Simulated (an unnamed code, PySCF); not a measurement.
Energy difference R1 → P1, each structure at its B3LYP-D3(BJ)/def2-TZVP stationary point, reached from a drawn start; harmonic modes at that level show minima.
P1, C6H4O2 (SMILES O=C1C=CC=CC1=O) (charge 0, multiplicity 1):
```csv
atom,x (Å),y (Å),z (Å)
O,1.5541,2.0960,0.5682
C,0.8294,1.1621,0.3149
C,-0.6368,1.2592,0.3351
C,-1.3961,0.1911,0.0457
C,-0.8229,-1.1049,-0.2995
C,0.5017,-1.3149,-0.3506
C,1.4434,-0.2262,-0.0549
O,2.6436,-0.3674,-0.0881
H,-1.0601,2.2216,0.5915
H,-2.4761,0.2727,0.0633
H,-1.5091,-1.9138,-0.5192
H,0.9289,-2.2756,-0.6065
```
R1, C6H4O2 (SMILES O=C1C=CC(=O)C=C1) (charge 0, multiplicity 1):
```xyz
12

O      2.60386     0.51863    -0.03774
C      1.40989     0.28081    -0.02044
C      0.40859     1.37020     0.04127
C     -0.90099     1.10936     0.06026
C     -1.40989    -0.28081     0.02044
O     -2.60386    -0.51863     0.03774
C     -0.40859    -1.37020    -0.04127
C      0.90099    -1.10936    -0.06026
H      0.80592     2.37697     0.06947
H     -1.65272     1.88728     0.10511
H     -0.80592    -2.37697    -0.06947
H      1.65272    -1.88728    -0.10511
```

P less R. No zero-point or thermal terms.

Cores are frozen in the correlated methods. CBS(a, b) extrapolates the correlation energy as X⁻³ and adds the Hartree–Fock energy of set b.

The values were computed with the unnamed code (Gaussian basis) for Hartree–Fock, density functionals and correlated methods; PySCF for the D3/D4 terms. Each number belongs to the level named beside it.

PBE/def2-TZVPP gives 7.27 kcal/mol for the reaction energy.

Question: How do the other levels lie against it? Give each less PBE: PBE-D3(BJ)/def2-TZVPP, r2SCAN/def2-TZVPP, PBE0/def2-TZVPP, wB97M-V/def2-TZVPP, B2PLYP/def2-TZVPP, MP2/CBS(cc-pVTZ, cc-pVQZ), MP2/CBS(cc-pVTZ, cc-pVQZ) + ΔCCSD(T)/cc-pVTZ.

Answer: PBE-D3(BJ)/def2-TZVPP 0.01; r2SCAN/def2-TZVPP 0.49; PBE0/def2-TZVPP 0.59; wB97M-V/def2-TZVPP 0.23; B2PLYP/def2-TZVPP 0.61; MP2/CBS(cc-pVTZ, cc-pVQZ) 0.60; MP2/CBS(cc-pVTZ, cc-pVQZ) + ΔCCSD(T)/cc-pVTZ 0.63 kcal/mol. 7 of 7 lie above PBE; the widest gap is to MP2/CBS(cc-pVTZ, cc-pVQZ) + ΔCCSD(T)/cc-pVTZ.

The unnamed code is a program for electronic structure.
